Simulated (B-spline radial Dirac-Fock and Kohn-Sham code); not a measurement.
**Ionisation of each subshell: Bi⁵⁺**

System: bismuth as Bi⁵⁺, [Xe] 4f14 5d10, inside a Watson sphere of charge -5 and radius 2 Å (a model of the Madelung potential; inside it an electron's potential energy is raised by 36.0 eV); nuclear rms radius 5.5211 fm (A = 209).

Input of the calculation (task.json; shells as n, l, electrons):

```json
{"items": [{
  "Z": 83,
  "q": 5,
  "cfg": [[1, 0, 2], [2, 0, 2], [2, 1, 6], [3, 0, 2], [3, 1, 6], [3, 2, 10], [4, 0, 2], [4, 1, 6], [4, 2, 10], [4, 3, 14], [5, 0, 2], [5, 1, 6], [5, 2, 10]],
  "A": 209,
  "rrms": 5.5211,
  "watson": [-5, 2.0],
  "do": ["binding"]
}]}
```

Command: `python xray_run.py task.json out`

These are calculated numbers from an atomic code on a B-spline grid; the model is multi-electron Dirac-Fock with separately optimised hole states, Breit and Lamb-shift corrections added in first order. Electron correlation is not included. Energies are counted from the vacuum level.

All terms are in eV, carry their sign (relaxation lowers the binding energy) and add up to the binding energy; ⟨r⟩ is the mean radius of the orbital in the initial state.

```csv
subshell,−ε (Koopmans),relaxation,Breit,self-energy,vacuum polarisation,binding energy,⟨r⟩ (bohr)
K,91161.6,-94.22,-336.59,-227.68,49.44,90552.5,0.016
L1,16546.9,-55.86,-39.57,-34.86,7.18,16423.8,0.066
L2,15869.2,-60.97,-65.50,-1.52,0.55,15741.8,0.054
L3,13546.0,-56.60,-37.53,-2.96,-0.23,13448.7,0.063
M1,4081.2,-30.60,-7.44,-8.14,1.64,4036.7,0.171
M2,3776.7,-31.92,-12.71,-0.55,0.14,3731.7,0.162
M3,3250.1,-29.51,-6.72,-0.77,-0.07,3213.0,0.178
M4,2757.0,-32.77,-5.55,0.54,-0.07,2719.1,0.155
M5,2646.3,-31.94,-3.58,0.25,-0.07,2611.0,0.160
N1,991.0,-12.31,-1.56,-2.07,0.42,975.4,0.377
N2,857.7,-12.31,-2.76,-0.11,0.03,842.6,0.378
N3,726.2,-10.96,-1.24,-0.16,-0.02,713.8,0.411
N4,509.3,-10.92,-0.79,0.14,-0.02,497.7,0.415
N5,484.5,-10.50,-0.35,0.07,-0.02,473.7,0.426
N6,201.2,-10.60,0.13,0.11,-0.01,190.8,0.436
N7,195.5,-10.38,0.31,0.08,-0.01,185.5,0.442
O1,199.9,-2.79,-0.28,-0.43,0.09,196.5,0.842
O2,151.8,-2.48,-0.46,-0.02,0.01,148.9,0.893
O3,126.4,-1.98,-0.17,-0.02,0.00,?,0.974
O4,55.32,-1.37,-0.05,0.02,0.00,53.92,1.165
O5,52.01,-1.23,0.01,0.01,0.00,50.80,1.201
```

Question: Which binding energy belongs in the row of O3?

Answer: 124.2 eV, the sum of the terms in that row (to rounding).

For the deepest level, K (1s), the Breit terms make up -0.372 % of the binding energy, QED -0.197 % and orbital relaxation -0.104 %.
